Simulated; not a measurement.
## Molecular dynamics of Cu$_{16}$GeH$_{2}$

Input file:

```yaml
crystal:
  lattice:
    - [5.105311, 0.0, 0.0]
    - [2.552655, 4.421329, 0.0]
    - [0.0, 0.0, 21.252703]
  atoms:
    - { symbol: Cu, position: [0.0, 0.0, 0.0470528] }
    - { symbol: Cu, position: [0.5, 0.0, 0.0470528] }
    - { symbol: Cu, position: [0.0, 0.5, 0.0470528] }
    - { symbol: Cu, position: [0.5, 0.5, 0.0470528] }
    - { symbol: Cu, position: [0.1666667, 0.1666667, 0.145122] }
    - { symbol: Cu, position: [0.6666667, 0.1666667, 0.145122] }
    - { symbol: Cu, position: [0.1666667, 0.6666667, 0.145122] }
    - { symbol: Cu, position: [0.6666667, 0.6666667, 0.145122] }
    - { symbol: Cu, position: [-0.1666667, 0.3333333, 0.2431911] }
    - { symbol: Cu, position: [0.3333333, 0.3333333, 0.2431911] }
    - { symbol: Cu, position: [-0.1666667, 0.8333333, 0.2431911] }
    - { symbol: Cu, position: [0.3333333, 0.8333333, 0.2431911] }
    - { symbol: Cu, position: [0.0, 0.0, 0.3412603] }
    - { symbol: Cu, position: [0.5, 0.0, 0.3412603] }
    - { symbol: Cu, position: [0.0, 0.5, 0.3412603] }
    - { symbol: Cu, position: [0.5, 0.5, 0.3412603] }
    - { symbol: Ge, position: [0.7551266, 0.486958, 0.5333509] }
    - { symbol: H, position: [0.8271494, 0.209728, 0.5782393] }
    - { symbol: H, position: [0.6831039, 0.7641879, 0.5782393] }
basis:
  ecutwfc: 420.0
kpoints:
  mp_grid: { grid: [2, 2, 1] }
hamiltonian:
  xc: pbe
  pseudopotentials: { kind: paw, paw: { folder: soft_1 } }
scf:
  occupations: { method: fermi_dirac, width: 0.05 }
  lower_state_search: "off"
md:
  timestep: 0.75
  n_steps: 330
  ensemble: nve
  initial_velocities: zero
  seed: 33978
  initial_site_velocities:
    - { site: 16, velocity: [0.006735, 0.0, -0.018504] }
    - { site: 17, velocity: [0.006735, 0.0, -0.018504] }
    - { site: 18, velocity: [0.006735, 0.0, -0.018504] }
  constraints: [{ sites: [0, 1, 2, 3] }]
```

Run as:

```bash
$ dft run input.yaml --threads 2 --pin off --max-ram 5120MiB --backend cpu --events-out ev --progress --plain --runs-dir out
```

It starts from an unrelaxed structure (largest force component 1.14 eV/Å).

Output, in part (step lines):

```
md step     0: t =     0.00 fs  T =   773.6 K  F+E_penalty+E_count = -110322.19509002 eV  E_kin = 1.499948 eV  conserved = -110320.69514173 eV  (25 SCF iters)
md step     1: t =     0.75 fs  T =   775.4 K  F+E_penalty+E_count = -110322.19861985 eV  E_kin = 1.503467 eV  conserved = -110320.69515284 eV  (10 SCF iters)
md step     2: t =     1.50 fs  T =   778.9 K  F+E_penalty+E_count = -110322.20539016 eV  E_kin = 1.510213 eV  conserved = -110320.69517704 eV  (10 SCF iters)
md step     3: t =     2.25 fs  T =   783.8 K  F+E_penalty+E_count = -110322.21501205 eV  E_kin = 1.519800 eV  conserved = -110320.69521207 eV  (9 SCF iters)
md step     4: t =     3.00 fs  T =   790.0 K  F+E_penalty+E_count = -110322.22692599 eV  E_kin = 1.531671 eV  conserved = -110320.69525478 eV  (9 SCF iters)
md step     5: t =     3.75 fs  T =   796.9 K  F+E_penalty+E_count = -110322.24045242 eV  E_kin = 1.545151 eV  conserved = -110320.69530174 eV  (5 SCF iters)
md step     6: t =     4.50 fs  T =   804.3 K  F+E_penalty+E_count = -110322.25484770 eV  E_kin = 1.559498 eV  conserved = -110320.69534955 eV  (4 SCF iters)
md step     7: t =     5.25 fs  T =   811.8 K  F+E_penalty+E_count = -110322.26935839 eV  E_kin = 1.573963 eV  conserved = -110320.69539514 eV  (3 SCF iters)
[... lines left out ...]
md step   330: t =   247.50 fs  T =  1059.9 K  F+E_penalty+E_count = -110322.75166069 eV  E_kin = 2.055041 eV  conserved = -110320.69661925 eV  (11 SCF iters)
```

The steps, from the saved trajectory:

```json
{"time (fs)": "0.0", "T (K)": "774", "potential energy less start (eV)": "0.000", "conserved less start (meV/atom)": "0.00"}
{"time (fs)": "8.2", "T (K)": "835", "potential energy less start (eV)": "-0.120", "conserved less start (meV/atom)": "-0.02"}
{"time (fs)": "16.5", "T (K)": "806", "potential energy less start (eV)": "-0.063", "conserved less start (meV/atom)": "-0.01"}
{"time (fs)": "24.8", "T (K)": "845", "potential energy less start (eV)": "-0.138", "conserved less start (meV/atom)": "-0.01"}
{"time (fs)": "33.0", "T (K)": "896", "potential energy less start (eV)": "-0.238", "conserved less start (meV/atom)": "-0.02"}
{"time (fs)": "41.2", "T (K)": "906", "potential energy less start (eV)": "-0.257", "conserved less start (meV/atom)": "0.00"}
{"time (fs)": "49.5", "T (K)": "1036", "potential energy less start (eV)": "-0.509", "conserved less start (meV/atom)": "-0.02"}
{"time (fs)": "57.8", "T (K)": "1095", "potential energy less start (eV)": "-0.624", "conserved less start (meV/atom)": "0.00"}
{"time (fs)": "66.0", "T (K)": "1225", "potential energy less start (eV)": "-0.875", "conserved less start (meV/atom)": "-0.01"}
{"time (fs)": "74.2", "T (K)": "1371", "potential energy less start (eV)": "-1.159", "conserved less start (meV/atom)": "-0.02"}
{"time (fs)": "82.5", "T (K)": "1444", "potential energy less start (eV)": "-1.300", "conserved less start (meV/atom)": "-0.01"}
{"time (fs)": "90.8", "T (K)": "1471", "potential energy less start (eV)": "-1.352", "conserved less start (meV/atom)": "-0.05"}
{"time (fs)": "99.0", "T (K)": "1033", "potential energy less start (eV)": "-0.504", "conserved less start (meV/atom)": "-0.02"}
{"time (fs)": "107.2", "T (K)": "729", "potential energy less start (eV)": "0.086", "conserved less start (meV/atom)": "0.02"}
{"time (fs)": "115.5", "T (K)": "1078", "potential energy less start (eV)": "-0.591", "conserved less start (meV/atom)": "-0.04"}
{"time (fs)": "123.8", "T (K)": "1233", "potential energy less start (eV)": "-0.891", "conserved less start (meV/atom)": "-0.05"}
{"time (fs)": "132.0", "T (K)": "952", "potential energy less start (eV)": "-0.346", "conserved less start (meV/atom)": "-0.03"}
{"time (fs)": "140.2", "T (K)": "612", "potential energy less start (eV)": "0.314", "conserved less start (meV/atom)": "0.01"}
{"time (fs)": "148.5", "T (K)": "749", "potential energy less start (eV)": "0.048", "conserved less start (meV/atom)": "-0.02"}
{"time (fs)": "156.8", "T (K)": "961", "potential energy less start (eV)": "-0.363", "conserved less start (meV/atom)": "-0.04"}
{"time (fs)": "165.0", "T (K)": "794", "potential energy less start (eV)": "-0.041", "conserved less start (meV/atom)": "-0.03"}
{"time (fs)": "173.2", "T (K)": "707", "potential energy less start (eV)": "0.128", "conserved less start (meV/atom)": "-0.04"}
{"time (fs)": "181.5", "T (K)": "759", "potential energy less start (eV)": "0.028", "conserved less start (meV/atom)": "0.00"}
{"time (fs)": "189.8", "T (K)": "982", "potential energy less start (eV)": "-0.405", "conserved less start (meV/atom)": "-0.05"}
{"time (fs)": "198.0", "T (K)": "957", "potential energy less start (eV)": "-0.356", "conserved less start (meV/atom)": "-0.03"}
{"time (fs)": "206.2", "T (K)": "910", "potential energy less start (eV)": "-0.265", "conserved less start (meV/atom)": "-0.04"}
{"time (fs)": "214.5", "T (K)": "678", "potential energy less start (eV)": "0.184", "conserved less start (meV/atom)": "-0.03"}
{"time (fs)": "222.8", "T (K)": "580", "potential energy less start (eV)": "0.373", "conserved less start (meV/atom)": "-0.08"}
{"time (fs)": "231.0", "T (K)": "728", "potential energy less start (eV)": "0.086", "conserved less start (meV/atom)": "-0.10"}
{"time (fs)": "239.2", "T (K)": "980", "potential energy less start (eV)": "-0.403", "conserved less start (meV/atom)": "-0.15"}
{"time (fs)": "247.5", "T (K)": "1060", "potential energy less start (eV)": "-0.557", "conserved less start (meV/atom)": "-0.08"}
```

The run went to its last step. The conserved energy stayed within 0.16 meV per atom of its start (net change -0.078 meV per atom), so the integration is sound. A run of 0.25 ps of so small a system gives no equilibrium averages. Limits of this set-up: coarse k mesh, slab without dipole correction.

Mean squared displacements from the first frame to the last: Cu 0.05 Å², Ge 5.77 Å², H 15.13 Å².

Last frame:

```xyz
19
Lattice="5.1053 0.0000 0.0000 2.5527 4.4213 0.0000 0.0000 0.0000 21.2527" Properties=species:S:1:pos:R:3
Cu 0.000 0.000 1.000
Cu 2.553 0.000 1.000
Cu 1.276 2.211 1.000
Cu 3.829 2.211 1.000
Cu 1.320 0.659 2.915
Cu 3.860 0.734 2.877
Cu 2.647 2.957 2.820
Cu 5.082 2.940 2.965
Cu 0.206 1.486 4.985
Cu 2.542 1.586 4.917
Cu 1.437 3.595 4.903
Cu 3.919 3.698 5.264
Cu 0.103 0.123 7.269
Cu 2.709 -0.032 7.330
Cu 1.558 2.260 6.828
Cu 3.868 2.242 7.063
Ge 5.667 2.071 9.003
H 3.550 0.938 8.471
H 4.766 3.455 8.579
```

The run took 38 min on 2 threads of Intel(R) Xeon(R) Platinum 8175M CPU @ 2.50GHz (Skylake/Cascade Lake), on a shared host, peak memory 1.6 GiB.
